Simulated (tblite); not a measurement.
C5H8Si.
Cartesian coordinates in Å at the GFN2-xTB level; atoms count from 1:
```
atom  x, y, z in Å
C1     2.2167   -0.1578    0.2123
Si2    0.5138   -0.0930    1.0499
C3    -0.5764    1.3568    0.5224
C4    -1.6763    0.8859   -0.0761
C5    -1.7779   -0.5616   -0.1961
C6    -0.7622   -1.2719    0.3072
H7     2.1360   -0.0640   -0.8663
H8     2.7134   -1.0977    0.4306
H9     2.8535    0.6434    0.5729
H10    0.6229   -0.2162    2.5099
H11   -0.4084    2.4111    0.6647
H12   -2.4701    1.5078   -0.4674
H13   -2.6446   -0.9949   -0.6770
H14   -0.7412   -2.3484    0.2710
```

Computed with GFN2-xTB (tblite): harmonic, unscaled wavenumbers at the GFN2-xTB geometry, gas phase. Against measured fundamentals such values can be off by several per cent, at times by over 20. Modes of hydrogen on silicon can be 10 to 20 % off.

Question: How many normal modes are there?

Answer: 14 atoms, non-linear: 3N − 6 = 36.

Question: What is the point group of the computed structure, and how do the modes divide by symmetry?

Answer: Cs. The vibrations span 20 a′ + 16 a″.

Question: How many distinct wavenumbers does the calculation give?

Answer: 36: Cs has no degenerate species.

Question: How many fundamentals are allowed in the infrared by symmetry?

Answer: 36 of 36: in Cs every mode is allowed. All fundamentals are allowed in the Raman spectrum.

Question: What thermal excitation has the softest real mode at 298.15 K?

Answer: 109.4 cm⁻¹ is a vibrational temperature θ of 157 K. The population of v = 1 over v = 0 is exp(−θ/T) = 0.59, and the mean quantum number is 1.4.

Hardware: one thread, Arm Neoverse V1 (aarch64), on a shared host. Cost: 0.42 s. The figure is for the frequency step alone.
